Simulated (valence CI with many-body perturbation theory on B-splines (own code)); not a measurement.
## Energy levels of Ts34+

Calculated by configuration interaction combined with many-body perturbation theory (CI+MBPT): five valence electrons over a frozen Dirac-Fock core [Xe] 4f14 5d10, a basis of 7 s, 7 p, 7 d, 7 f, 4 g, 2 h functions for each j, with the one-electron correlation potential Σ1, the two-electron term Σ2, the three-electron term Σ3, Breit, model QED; selected CI, second order for the rest, scaled by the run's own slope (own B-spline code, finite nucleus).

The last digits are not significant, and no measured levels were compared; by estimate large intervals hold to a few tenths of a per cent, small ones and those within an open d or f shell to about a per cent. Among the levels kept, up to 890 cm⁻¹ of a level comes from second order outside the variational space, and about a tenth of that is noise between levels of different J, which matters for small intervals. The start configuration was taken from a lighter ion of the sequence.

Levels 46 to 90 of 214, with energies above the lowest level, (5f5/2^5) J=5/2. "Leading %" is the weight of the configuration and term that name the level; weights of strongly mixed levels are sums over their largest components and can fall short. In the jj column 3d3/2^4 stands for four electrons in 3d with j = 3/2. Lifetimes count E1, E2, E3, M1 and M2 decay at the calculated energies, and are blank where another channel may lead or the interval is too uncertain; long ones can be off by a factor of two.

```
No.  Configuration  Term     J  E (cm⁻¹)  Leading %  Lifetime  Second component               Leading jj
 46            5f5   6F°  11/2    205180         27   78.1 μs      22 % 5f5 2I°   5f5/2^3 5f7/2^2 (80 %)
 47            5f5   4I°   9/2    206260         23   39.1 μs      21 % 5f5 4F°   5f5/2^3 5f7/2^2 (94 %)
 48         5f4 6s    6F   3/2    207110         35   4.00 μs    24 % 5f4 6s 6G  5f5/2^3 5f7/2 6s (96 %)
 49            5f5   4G°   5/2    207560         38   51.8 μs      28 % 5f5 4F°   5f5/2^3 5f7/2^2 (92 %)
 50         5f4 6s    6G   5/2    210230         39   10.7 μs    27 % 5f4 6s 4G  5f5/2^3 5f7/2 6s (97 %)
 51         5f4 6s    4K  13/2    211220         35   29.9 μs    26 % 5f4 6s 6I  5f5/2^3 5f7/2 6s (90 %)
 52            5f5   4G°   5/2    214170         40   23.5 μs      22 % 5f5 6P°   5f5/2^3 5f7/2^2 (94 %)
 53            5f5   4D°   7/2    214220         22   32.9 μs      21 % 5f5 4F°   5f5/2^3 5f7/2^2 (90 %)
 54         5f4 6s    4I   9/2    214680         42   14.6 μs    14 % 5f4 6s 4F  5f5/2^3 5f7/2 6s (98 %)
 55            5f5   2K°  15/2    214970         40    304 μs      23 % 5f5 4I°   5f5/2^3 5f7/2^2 (96 %)
 56         5f4 6s    4K  15/2    217250         29   29.3 μs    24 % 5f4 6s 4L  5f5/2^3 5f7/2 6s (94 %)
 57         5f4 6s    6F   7/2    217530         32   6.73 μs    27 % 5f4 6s 4F  5f5/2^3 5f7/2 6s (95 %)
 58            5f5   2H°  11/2    219150         35   72.0 μs      23 % 5f5 2I°   5f5/2^3 5f7/2^2 (94 %)
 59         5f4 6s    4K  11/2    219980         45   10.8 μs    28 % 5f4 6s 4I  5f5/2^3 5f7/2 6s (95 %)
 60         5f4 6s    4P   5/2    220000         26   6.02 μs    20 % 5f4 6s 6S  5f5/2^3 5f7/2 6s (94 %)
 61            5f5   2D°   3/2    220500         28   29.9 μs      17 % 5f5 4F°   5f5/2^3 5f7/2^2 (96 %)
 62            5f5   4H°   7/2    220970         31   11.2 μs      28 % 5f5 2G°   5f5/2^3 5f7/2^2 (94 %)
 63         5f4 6s    2L  17/2    224740         28    299 μs    24 % 5f4 6s 4K  5f5/2^3 5f7/2 6s (95 %)
 64            5f5   2H°  11/2    225050         37    118 μs      25 % 5f5 4H°   5f5/2^3 5f7/2^2 (95 %)
 65            5f5   4G°   7/2    225720         27   53.8 μs      24 % 5f5 2F°   5f5/2^3 5f7/2^2 (90 %)
 66            5f5   2G°   9/2    225860         25   16.1 μs      24 % 5f5 4F°   5f5/2^3 5f7/2^2 (88 %)
 67            5f5   2D°   5/2    226240         36   64.2 μs      29 % 5f5 4F°   5f5/2^3 5f7/2^2 (96 %)
 68            5f5   2I°  13/2    227870         28    150 μs      24 % 5f5 2K°   5f5/2^3 5f7/2^2 (94 %)
 69         5f4 6s    2K  13/2    228510         35   9.78 μs    32 % 5f4 6s 4L  5f5/2^3 5f7/2 6s (94 %)
 70         5f4 6s    2G   7/2    228830         34   2.24 μs    16 % 5f4 6s 6G  5f5/2^3 5f7/2 6s (92 %)
 71         5f4 6s    4F   3/2    228950         34   4.12 μs    28 % 5f4 6s 2D  5f5/2^3 5f7/2 6s (96 %)
 72         5f4 6s    2L  15/2    230200         35   24.5 μs    29 % 5f4 6s 4M  5f5/2^3 5f7/2 6s (97 %)
 73         5f4 6s    4G   5/2    234260         49    727 ns    21 % 5f4 6s 2F  5f5/2^3 5f7/2 6s (94 %)
 74         5f4 6s    4F   5/2    234840         28   1.44 μs    21 % 5f4 6s 2F  5f5/2^3 5f7/2 6s (95 %)
 75            5f5   4P°   1/2    236800         49   35.4 μs      36 % 5f5 4D°   5f5/2^3 5f7/2^2 (97 %)
 76         5f4 6s    4G  11/2    238500         25   3.62 μs    19 % 5f4 6s 2H  5f5/2^3 5f7/2 6s (92 %)
 77            5f5   4D°   3/2    238530         29   13.8 μs      28 % 5f5 4F°   5f5/2^3 5f7/2^2 (86 %)
 78            5f5   4I°   9/2    239070         22   12.2 μs      19 % 5f5 2H°   5f5/2^3 5f7/2^2 (69 %)
 79         5f4 6s    4F   3/2    239420         22    851 ns    20 % 5f4 6s 2P  5f5/2^3 5f7/2 6s (96 %)
 80         5f4 6s    4I   9/2    243050         27   2.85 μs    19 % 5f4 6s 2H  5f5/2^3 5f7/2 6s (96 %)
 81            5f5   6P°   7/2    243300         36   19.7 μs      20 % 5f5 2G°   5f5/2^3 5f7/2^2 (79 %)
 82            5f5   4I°  13/2    246530         25   74.7 μs      19 % 5f5 4H°   5f5/2^3 5f7/2^2 (84 %)
 83         5f4 6s    4F   9/2    248180         26   7.47 μs    17 % 5f4 6s 2G  5f5/2^3 5f7/2 6s (90 %)
 84            5f5   2H°  11/2    253230         24   64.4 μs      19 % 5f5 4G°   5f5/2^3 5f7/2^2 (68 %)
 85            5f5   2H°   9/2    253350         19    179 μs      17 % 5f5 4H°   5f5/2^3 5f7/2^2 (68 %)
 86         5f4 6s    6D   3/2    254950         52   4.90 μs    31 % 5f4 6s 4P  5f5/2^3 5f7/2 6s (93 %)
 87            5f5   4K°  17/2    255900         41    363 μs      34 % 5f5 2L°   5f5/2^3 5f7/2^2 (87 %)
 88         5f4 6s    2G   7/2    258330         30   2.54 μs    18 % 5f4 6s 2F  5f5/2^3 5f7/2 6s (96 %)
 89            5f5   6H°  15/2    261950         27   50.4 μs      19 % 5f5 2K°   5f5/2^2 5f7/2^3 (65 %)
 90            5f5   4I°  11/2    265600         26   27.5 μs      21 % 5f5 6H°   5f5/2^2 5f7/2^3 (70 %)
```

Where two levels of one J and parity lie close, their mixing, g and order are uncertain.

Cost: the run behind this needed 22 min on one thread of Intel Xeon at 2.3 GHz. The host was shared with other jobs.
